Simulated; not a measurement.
The hassium ion Hs+, configuration [Rn] 5f14 6d4 7s2 7p1 (not the ground configuration).

Method: scalar-relativistic Kohn-Sham, PBE, spin-unpolarised, spherical densities, finite nucleus; Fermi nuclear charge, rms radius 5.97 fm (estimated from 0.836 A^(1/3) + 0.57 fm); computed with a radial shooting solver on a logarithmic mesh with Libxc functionals.

Energy parts (hartree):
total: -42524.5118
kinetic: 54614.7981
electron-nucleus: -111785.1367
Hartree: 15281.6317
exchange-correlation: -635.8049

Orbitals (lengths in bohr, moments of r in powers of bohr; <r^-3> diverges for s and p1/2):
[
 {"orbital": "1s", "occ.": "2", "eigenvalue (hartree)": "-6399.484", "<r^-3>": "-"},
 {"orbital": "2s", "occ.": "2", "eigenvalue (hartree)": "-1280.019", "<r^-3>": "-"},
 {"orbital": "2p", "occ.": "6", "eigenvalue (hartree)": "-986.4310", "<r^-3>": "97440"},
 {"orbital": "3s", "occ.": "2", "eigenvalue (hartree)": "-339.7052", "<r^-3>": "-"},
 {"orbital": "3p", "occ.": "6", "eigenvalue (hartree)": "-260.9107", "<r^-3>": "25240"},
 {"orbital": "3d", "occ.": "10", "eigenvalue (hartree)": "-209.2221", "<r^-3>": "2337"},
 {"orbital": "4s", "occ.": "2", "eigenvalue (hartree)": "-95.16048", "<r^-3>": "-"},
 {"orbital": "4p", "occ.": "6", "eigenvalue (hartree)": "-69.61905", "<r^-3>": "7201"},
 {"orbital": "4d", "occ.": "10", "eigenvalue (hartree)": "-49.92806", "<r^-3>": "625.6"},
 {"orbital": "4f", "occ.": "14", "eigenvalue (hartree)": "-31.08564", "<r^-3>": "146.4"},
 {"orbital": "5s", "occ.": "2", "eigenvalue (hartree)": "-23.95819", "<r^-3>": "-"},
 {"orbital": "5p", "occ.": "6", "eigenvalue (hartree)": "-15.56378", "<r^-3>": "1989"},
 {"orbital": "5d", "occ.": "10", "eigenvalue (hartree)": "-8.53761", "<r^-3>": "149.9"},
 {"orbital": "5f", "occ.": "14", "eigenvalue (hartree)": "-2.09402", "<r^-3>": "23.42"},
 {"orbital": "6s", "occ.": "2", "eigenvalue (hartree)": "-4.35831", "<r^-3>": "-"},
 {"orbital": "6p", "occ.": "6", "eigenvalue (hartree)": "-2.23162", "<r^-3>": "359.5"},
 {"orbital": "6d", "occ.": "4", "eigenvalue (hartree)": "-0.62484", "<r^-3>": "14.61"},
 {"orbital": "7s", "occ.": "2", "eigenvalue (hartree)": "-0.65135", "<r^-3>": "-"},
 {"orbital": "7p", "occ.": "1", "eigenvalue (hartree)": "-0.31046", "<r^-3>": "36.22"}
]

The highest occupied level is 7p at -8.448 eV. The electron density at the nucleus is 2.821e+07 e/bohr^3 (large components only). Summed over all electrons, <r^2> = 79.51 bohr^2, which gives a Langevin (diamagnetic) susceptibility term of -63 x 10^-6 cm^3/mol. The density falls to 0.001 e/bohr^3 at r = 4.64 bohr.

The run behind this needed 0.18 s of wall time on one thread (processor not recorded).
